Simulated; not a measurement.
## Abstraction of F: GeH2(CH3)F + C2H5Mg → GeH2(CH3) + C2H5FMg

Species: GeH2(CH3)F, singlet; C2H5Mg `C[CH2][Mg]`, doublet; GeH2(CH3), doublet; C2H5FMg `C[CH2][Mg][F]`, singlet. A radical takes F: the energy is the difference in strength between the Ge–F bond broken and the Mg–F bond made.

Shapes, held fixed at every level: PBE0-D4/def2-TZVP. Programs: an electronic-structure code. The zero-point and thermal change to 298 K, harmonic and unscaled (PBE0-D4/def2-TZVP), is -2.3 kJ/mol.

```csv
level,kind,ΔH(298 K) (kJ/mol),less CCSD(T)/def2-TZVPP
MP2/def2-SVP,perturbation theory,-62.7,-21.6
MP2/def2-TZVPP,perturbation theory,-43.7,-2.6
HF/def2-SVP,Hartree–Fock,-47.6,-6.5
wB97M-V/def2-TZVPP,range-separated hybrid,-52.3,-11.2
B2PLYP/def2-TZVPP,double hybrid,-47.0,-5.9
CCSD/def2-TZVPP,coupled cluster or CI,-42.8,-1.7
CCSD(T)/def2-TZVPP,coupled cluster or CI,-41.1,0.0
```

The highest level, CCSD(T)/def2-TZVPP, gives ΔH(298 K) = -41.1 kJ/mol; the levels span -62.7 to -41.1. The column of differences is taken from that level and isn't an error. No measured value is set beside it here. Open shells run unrestricted. Relativity is left out for Ge. Outer-core shells of Ge, Mg are correlated, in sets that cover them unevenly.

Run times: 20 timed runs behind this (inputs of 7 to 9 atoms) took 2.8 s to 1.8 min of wall time each (median 9 s), on 2 threads (processor not recorded). For example: CCSD(T)/def2-SVP single point (4 runs), 2.8 to 4.8 s each; PBE0-D4/def2-TZVP vibrational analysis (4 runs), 59 s to 1.8 min each. Each time covers all that its run computed. The program was a development build.
